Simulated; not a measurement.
N, 7 electrons, occupied as [He] 2s2 2p2.5 3p0.5 (fractional occupations, a model configuration).

All-electron calculation, Dirac Kohn-Sham, LDA (Slater exchange, Perdew-Wang correlation), spin-unpolarised, spherical densities, finite nucleus; open shells fill j = l - 1/2 first; Fermi nuclear charge, rms radius 2.5582 fm. Program: a radial shooting solver on a logarithmic mesh with Libxc functionals.

Energy parts (Ry):
total: -107.77642
kinetic: 107.34349
electron-nucleus: -252.15859
Hartree: 49.01256
exchange-correlation: -11.97389

Orbitals (lengths in bohr, moments of r in powers of bohr; r(max) is where P^2 peaks):
1s1/2: occ. 2; eigenvalue (Ry) -28.47953; <r> 0.2312; <1/r> 6.600; r(max) 0.1491; small-component weight 5.79e-04
2s1/2: occ. 2; eigenvalue (Ry) -1.70225; <r> 1.292; <1/r> 1.127; r(max) 1.005; small-component weight 6.63e-05
2p1/2: occ. 2; eigenvalue (Ry) -0.86948; <r> 1.369; <1/r> 0.9945; r(max) 0.9382; small-component weight 5.40e-05
2p3/2: occ. 0.5; eigenvalue (Ry) -0.86789; <r> 1.370; <1/r> 0.9932; r(max) 0.9392; small-component weight 5.39e-05
3s1/2: occ. 0; eigenvalue (Ry) -0.12738; <r> 6.300; <1/r> 0.2109; r(max) 5.047; small-component weight 4.26e-06
3p1/2: occ. 0.5; eigenvalue (Ry) -0.06217; <r> 8.972; <1/r> 0.1410; r(max) 7.682; small-component weight 2.06e-06
3p3/2: occ. 0; eigenvalue (Ry) -0.06214; <r> 8.975; <1/r> 0.1409; r(max) 7.686; small-component weight 2.06e-06
3d3/2: occ. 0; eigenvalue (Ry) -0.01235; <r> 14.06; <1/r> 0.08285; r(max) 11.99; small-component weight 8.25e-07
3d5/2: occ. 0; eigenvalue (Ry) -0.01235; <r> 14.06; <1/r> 0.08285; r(max) 11.99; small-component weight 8.25e-07

The highest occupied level is 3p1/2 at -0.846 eV. The configuration is held as typed, so some empty levels lie below it. The density falls to 0.001 e/bohr^3 at r = 3.28 bohr. The electron density at the nucleus is 208.7 e/bohr^3. Summed over all electrons, <r^2> = 56.76 bohr^2, which gives a Langevin (diamagnetic) susceptibility term of -45 x 10^-6 cm^3/mol.

Run on one thread of a shared host, so times are rough (AMD EPYC 7R43 64-Core Processor): 0.06 s of CPU time, 0.06 s wall, 14 iterations on 2309 mesh points.
